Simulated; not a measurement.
Values are calculated unless marked as measured or tabulated.
Q: Coulomb parameter of the 5f shell of the californium ion Cf2+ in the model configuration [Rn] 5f8.5 6d1.5, as a second difference U = [E(n + 1) + E(n - 1) - 2 E(n)] / (1)^2 with all orbitals relaxed. "Bare": the charge of the atom changes with n. "Screened": the 6d shell takes up the change at fixed total charge, which measures U(5f,5f) + U(6d,6d) - 2 U(5f,6d). Code: a radial shooting solver on a logarithmic mesh with Libxc functionals. Model: scalar-relativistic Kohn-Sham, PBEsol, spin-unpolarised, spherical densities, finite nucleus; Fermi nuclear charge, rms radius 5.84 fm (estimated from 0.836 A^(1/3) + 0.57 fm). Estimate both.

A: U(bare) = 14.099 eV, U(screened by 6d) = 2.964 eV, against the Slater integral F0(5f,5f) = 22.214 eV with frozen orbitals.

Timing: 5 timed runs behind this took 0.17 to 0.19 s of wall time each (median 0.17 s), on one thread (processor not recorded).
